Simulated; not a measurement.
```yaml
crystal:
  periodic: [false, false, false]
  atoms:
    - {symbol: Sn, position_ang: [0.001682, 0.001363, 0.001687]}
    - {symbol: O, position_ang: [0.122986, 0.015977, 2.000446]}
    - {symbol: C, position_ang: [0.919781, 1.022422, 2.633460]}
    - {symbol: C, position_ang: [1.003677, 0.691864, 4.115425]}
    - {symbol: H, position_ang: [1.943540, 1.065907, 2.191663]}
    - {symbol: H, position_ang: [0.465939, 2.034114, 2.495822]}
    - {symbol: H, position_ang: [1.600408, 1.456326, 4.654067]}
    - {symbol: H, position_ang: [-0.009971, 0.657628, 4.563728]}
    - {symbol: H, position_ang: [1.480312, -0.297803, 4.266714]}
    - {symbol: O, position_ang: [1.878851, 0.157219, -0.677923]}
    - {symbol: C, position_ang: [2.088993, 0.340874, -2.081696]}
    - {symbol: C, position_ang: [3.565818, 0.629356, -2.301636]}
    - {symbol: H, position_ang: [1.792399, -0.573438, -2.651467]}
    - {symbol: H, position_ang: [1.470945, 1.181567, -2.477326]}
    - {symbol: H, position_ang: [3.782080, 0.763140, -3.381467]}
    - {symbol: H, position_ang: [3.865800, 1.552423, -1.765314]}
    - {symbol: H, position_ang: [4.186041, -0.207096, -1.920245]}
    - {symbol: O, position_ang: [-1.024601, 1.508639, -0.825764]}
    - {symbol: C, position_ang: [-2.445115, 1.550012, -0.654953]}
    - {symbol: C, position_ang: [-2.993001, 2.654778, -1.544955]}
    - {symbol: H, position_ang: [-2.914342, 0.573523, -0.922927]}
    - {symbol: H, position_ang: [-2.711696, 1.754452, 0.410847]}
    - {symbol: H, position_ang: [-4.093699, 2.737570, -1.433387]}
    - {symbol: H, position_ang: [-2.538429, 3.630489, -1.277536]}
    - {symbol: H, position_ang: [-2.761326, 2.447484, -2.609545]}
    - {symbol: O, position_ang: [-0.972290, -1.677639, -0.490461]}
    - {symbol: C, position_ang: [-0.562455, -2.911966, 0.107126]}
    - {symbol: C, position_ang: [-1.578341, -3.977875, -0.273212]}
    - {symbol: H, position_ang: [0.452669, -3.210241, -0.252347]}
    - {symbol: H, position_ang: [-0.497616, -2.822806, 1.217643]}
    - {symbol: H, position_ang: [-1.293247, -4.960880, 0.154725]}
    - {symbol: H, position_ang: [-2.585381, -3.707895, 0.104675]}
    - {symbol: H, position_ang: [-1.640451, -4.079478, -1.375843]}
basis:
  gaussian: {orbitals: def2-TZVP}
magnetization: {spin_polarized: true, initial_magnetization: 2}
hamiltonian: {xc: pbe0, dispersion: d4}
scf: {omitted_lower_state_checks: [starts]}
output: {orbitals: {seedname: orbitals}}
```

```sh
$ dft run in.yaml --threads 4 --pin off --events-out ev --progress --plain --max-ram 6963MiB
```

Does this run fit into the memory that it is given?

No. It has 542 basis functions, and the program plans for 9 GiB where 7 GiB are given.

The PBE0-D4/def2-TZVP single point behind this (33 atoms in its input) lasted 16 s of wall time on 4 threads of Arm Neoverse V2. The host was shared, so the time is rough. The program was a development build.
